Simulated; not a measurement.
Results of a calculation; reference values are marked as such.
Species: Pa I. Configuration: [Rn] 5f2 6d1 7s2.

Code: a radial shooting solver on a logarithmic mesh with Libxc functionals. Model: Dirac Kohn-Sham, PBE, spin-unpolarised, spherical densities, finite nucleus; open shells are shared between the two j in proportion to 2j + 1; Fermi nuclear charge, rms radius 5.6995 fm.

Energy parts (hartree):
| part | energy |
|---|---|
| total | -27286.3917 |
| kinetic | 33180.1330 |
| electron-nucleus | -70201.0659 |
| Hartree | 10203.4108 |
| exchange-correlation | -468.8695 |

Orbitals (lengths in bohr, moments of r in powers of bohr; <r^-3> diverges for s and p1/2; r(max) is where P^2 peaks):
orbital,occ.,eigenvalue (hartree),<r^-3>,r(max),<1/r>,<r>
1s1/2,2,-4139.035,-,0.008290,120.1,0.01388
2s1/2,2,-769.8570,-,0.04938,30.30,0.05750
2p1/2,2,-742.7969,-,0.03532,30.28,0.04661
2p3/2,4,-609.5821,33960,0.04413,22.50,0.05669
3s1/2,2,-193.5792,-,0.1393,11.04,0.1496
3p1/2,2,-181.1189,-,0.1290,10.96,0.1406
3p3/2,4,-150.5177,8382,0.1465,8.903,0.1588
3d3/2,4,-130.4374,1490,0.1128,8.806,0.1370
3d5/2,6,-124.1908,1154,0.1174,8.386,0.1424
4s1/2,2,-48.93880,-,0.3103,4.730,0.3258
4p1/2,2,-43.31272,-,0.3062,4.623,0.3242
4p3/2,4,-35.38100,2196,0.3403,3.916,0.3605
4d3/2,4,-26.32497,364.8,0.3284,3.735,0.3579
4d5/2,6,-24.86132,275.1,0.3382,3.588,0.3688
4f5/2,6,-12.97260,67.24,0.2887,3.315,0.3597
4f7/2,8,-12.59533,63.02,0.2931,3.260,0.3651
5s1/2,2,-10.76188,-,0.6477,2.087,0.6831
5p1/2,2,-8.59528,-,0.6673,1.976,0.7118
5p3/2,4,-6.75069,508.6,0.7390,1.716,0.7909
5d3/2,4,-3.56759,69.06,0.8026,1.491,0.8914
5d5/2,6,-3.29542,51.36,0.8264,1.437,0.9198
5f5/2,0.857143,-0.09764,4.889,1.103,0.8629,1.590
5f7/2,1.14286,-0.07202,4.398,1.126,0.8343,1.658
6s1/2,2,-1.66676,-,1.387,0.8782,1.513
6p1/2,2,-1.04752,-,1.517,0.7750,1.697
6p3/2,4,-0.74816,79.12,1.711,0.6663,1.936
6d3/2,0.4,-0.09781,4.525,2.402,0.4046,3.219
6d5/2,0.6,-0.08082,3.094,2.532,0.3790,3.437
7s1/2,2,-0.15304,-,3.566,0.3030,4.143

The highest occupied level is 5f7/2 at -1.960 eV. The density falls to 0.001 e/bohr^3 at r = 5.43 bohr.

Cost: the run behind this needed 0.28 s on one thread (processor not recorded).
